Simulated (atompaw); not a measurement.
O (Z = 8) PAW (atompaw): all-electron and pseudo phase curves

atompaw 4.2.0.5 input, output lines left out:

```
O 8
GGA-PBESOL scalarrelativistic loggrid 1500 logderivrange -4 5 226
2 2 0 0 0 0
2 0 1
2 1 5
0 0 0
c
v
v
1
1.80 1.40 1.45 1.70
y
-0.7
n
y
0.3
n
custom polynom vanderbiltortho besselshape
bessel
1.80
1.80
1.80
1.80
```

The phase is arctan(r·u′/u) with u = r·R(r), unwrapped; energies in Ry, scanned from -4 to 5 Ry. A pole is an energy at which the radial function vanishes at the test radius. The pseudo phase is shifted by a multiple of π to meet the all-electron one at the reference energy, and phase errors are pseudo minus all-electron; the curves can meet again beyond the range given. Levels narrower than the energy grid can be missing from the lists of poles.

For each channel, where are the poles, and over which energies does the pseudopotential scatter like the atom?

| channel | radius (bohr) | reference energy (Ry) | poles, all-electron | poles, pseudo | unbroken range about the reference energy with phases within 0.05 rad | phase error 1 Ry above the reference energy (rad) |
| --- | --- | --- | --- | --- | --- | --- |
| s | 1.80 | -1.78 | -1.00 | -1.00 | the whole range | +0.000 |
| p | 1.80 | -0.69 | 0.12 | 0.12 | below 3.7 | +0.000 |

Phases in the p channel:

```tsv
E (Ry)	all-electron	pseudo
-4.00	1.271	1.271
-3.76	1.258	1.259
-3.52	1.244	1.244
-3.28	1.228	1.228
-3.04	1.208	1.208
-2.80	1.185	1.185
-2.56	1.155	1.155
-2.32	1.117	1.118
-2.08	1.066	1.066
-1.84	0.993	0.993
-1.60	0.878	0.878
-1.36	0.676	0.676
-1.12	0.276	0.276
-0.88	-0.410	-0.410
-0.64	-0.993	-0.993
-0.40	-1.296	-1.296
-0.16	-1.457	-1.457
0.08	-1.557	-1.557
0.32	-1.626	-1.626
0.56	-1.680	-1.680
0.80	-1.724	-1.724
1.04	-1.764	-1.764
1.28	-1.802	-1.802
1.52	-1.840	-1.840
1.76	-1.879	-1.879
2.00	-1.922	-1.921
2.24	-1.970	-1.968
2.48	-2.027	-2.023
2.72	-2.095	-2.089
2.96	-2.180	-2.170
3.20	-2.290	-2.273
3.44	-2.435	-2.408
3.68	-2.630	-2.585
3.92	-2.882	-2.814
4.16	-3.181	-3.089
4.40	-3.483	-3.380
4.64	-3.744	-3.644
4.88	-3.945	-3.857
```

Cost: the atompaw run behind this took 1.7 s of wall time on one thread (processor not recorded).
